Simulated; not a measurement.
An input meant for In(OMe2)H3 (C2H9InO) (charge 0, singlet).

```yaml
crystal:
  periodic: [false, false, false]
  atoms:
    - {symbol: In, position_ang: [0.394922, -0.685885, -3.885256]}
    - {symbol: O, position_ang: [0.315193, -0.534220, 0.597259]}
    - {symbol: C, position_ang: [-2.079636, -0.878003, 1.759147]}
    - {symbol: C, position_ang: [1.781391, 1.397158, 1.747701]}
    - {symbol: H, position_ang: [-3.032987, -2.425321, 0.758813]}
    - {symbol: H, position_ang: [-3.234086, 0.857942, 1.624444]}
    - {symbol: H, position_ang: [-1.833931, -1.391622, 3.766461]}
    - {symbol: H, position_ang: [0.821667, 3.247789, 1.612220]}
    - {symbol: H, position_ang: [2.120612, 0.938632, 3.754712]}
    - {symbol: H, position_ang: [3.592575, 1.478736, 0.739333]}
    - {symbol: H, position_ang: [3.668513, -0.653549, -4.116939]}
    - {symbol: H, position_ang: [-1.239587, 2.151163, -4.250134]}
    - {symbol: H, position_ang: [-1.274664, -3.502801, -4.107781]}
basis:
  gaussian: {orbitals: def2-mTZVP}
hamiltonian: {xc: {name: LC-wPBE}}
scf: {lower_state_search: light}
```

```sh
$ dft run in.yaml --threads 4 --pin off --events-out ev --progress --plain --max-ram 3916MiB
```

Shortened log:

```
Functional definition: LC-wPBE
1280 factors; their error is unknown
480 factors; integrals over basis functions are off by at most 2.5e-5 eV
mean field evaluation 1: about -9372.3759 eV, gradient 8.6e1 eV
mean field evaluation 2: about -9159.3179 eV, gradient 2.2e2 eV
mean field evaluation 4: about -9389.5652 eV, gradient 4.0e1 eV
mean field evaluation 8: about -9393.0586 eV, gradient 4.1e-1 eV
mean field evaluation 16: about -9393.0543 eV, gradient 7.4e-2 eV
mean field -9393.05434797 eV, -345.1883804471 hartree, gradient 8.8e-5 eV, S^2 0.000000; 0 other end points of the search recorded, 0 dependent functions left out
reference -9393.05434799 eV, -345.1883804477 hartree; 25, 25 occupied and 100, 100 virtual orbitals, 1280 factors
Total energy: -9393.05434799 eV, -345.1883804477 hartree
```

In this input the coordinates are in bohr but typed as ångström. The run converged. The result belongs to that input, not to the species as meant.

In the def2 sets In takes a core potential; there is no spin–orbit coupling. LC-ωPBE has ω = 0.4 bohr⁻¹.

Run time: the run behind this (13 atoms in its input) took 1.6 s of wall time on 4 threads of Intel Xeon at 2.6 GHz. The host was shared with other jobs. The program was a development build.
